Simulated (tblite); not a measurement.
Species: C4H12N2OSi.
Z-matrix (Å and degrees, GFN2-xTB geometry), rows numbered from 1:
```
C 
C   1  1.5268
C   2  1.5284  1  109.90
Si  2  1.9123  1  110.37  3  -123.89
N   4  1.7347  2  106.78  1  -178.41
C   4  1.9203  2  108.63  1    68.87
N   6  1.3523  4  116.30  2    89.04
O   6  1.2173  4  122.23  2   -89.04
H   1  1.0897  2  110.81  3   -55.41
H   1  1.0877  2  110.36  3    64.59
H   1  1.0874  2  110.92  3  -175.70
H   2  1.0956  1  107.92  3   117.16
H   3  1.0882  2  110.30  1   -60.21
H   3  1.0877  2  111.02  1   179.36
H   3  1.0898  2  110.49  1    59.20
H   4  1.4685  2  110.28  1   -50.09
H   5  1.0088  4  117.82  2  -175.89
H   5  1.0086  4  117.55  2    50.60
H   7  1.0090  6  119.95  4  -177.47
H   7  1.0038  6  120.61  4     0.66
```

Computed with GFN2-xTB (tblite): harmonic, unscaled wavenumbers at the GFN2-xTB geometry, gas phase. Against measured fundamentals such values can be off by several per cent, at times by over 20. Modes of hydrogen on silicon can be 10 to 20 % off. One conformer, not necessarily the lowest.

Harmonic wavenumbers (cm⁻¹): 31.5, 46.5, 80.7, 150.2, 155.7, 222.3, 233.7, 245.2, 265.3, 312.8, 338.1, 348.7, 392.4, 418.2, 477.9, 608.4, 613.6, 630.0, 643.4, 658.9, 690.7, 835.3, 873.0, 946.6, 948.4, 994.9, 1033.9, 1044.7, 1134.8, 1180.1, 1263.2, 1281.9, 1309.8, 1411.0, 1426.3, 1443.8, 1500.8, 1506.9, 1512.0, 1514.0, 1524.0, 1708.0, 2213.4, 2917.3, 3001.6, 3005.7, 3024.3, 3030.8, 3032.5, 3038.2, 3424.4, 3454.2, 3486.1, 3531.8.

A = 1934, B = 1336, C = 1115 MHz; mass 132.072 u (most abundant isotopes); point group C1, symmetry number 1.

Problem. Zero-point energy?

Solution. Half the sum of the wavenumbers: 35559 cm⁻¹ = 101.67 kcal/mol.

Problem. Entropy at 350 K, 1 bar (ideal gas, RRHO, classical rotation)?

Solution. Translation 41.37, rotation 29.58, vibration 43.01: S = 114.0 cal/(mol K).

Problem. And Cp and H(350 K) − H(0)?

Solution. Cp = 49.25 cal/(mol K), of which vibrations give 41.30 (their classical limit is 54 R = 107.3); H(350 K) − H(0) = 10.46 kcal/mol without the zero-point energy, 7.68 from vibrations.

Problem. What must be added to the electronic energy to get the Gibbs energy at 350 K and 1 bar?

Solution. ZPE + [H(350 K) − H(0)] − T·S = 101.67 + 10.46 − 39.89 = 72.24 kcal/mol.

Problem. Blend soft modes into free rotors: weight 1/[1 + (100 cm⁻¹/ν̃)⁴] for the oscillator and the rest for a rotor with moment μB/(μ + B), μ = h/(8π²ν), B = 10⁻⁴⁴ kg m². What vibrational entropy results?

Solution. 38.94 cal/(mol K) in place of 43.01, which changes −T·S at 350 K by +1.43 kcal/mol.

Hindered rotation and anharmonicity are outside this model. Other conformers, if any are populated, would add a mixing term that is left out. The structure is chiral; the term R ln 2 for an equal mix with its mirror image is left out.

The GFN2-xTB harmonic vibrations run behind this (20 atoms in its input) took 0.52 s (wall time) on one thread of AMD EPYC 9B45. The host was shared, so the time is rough.
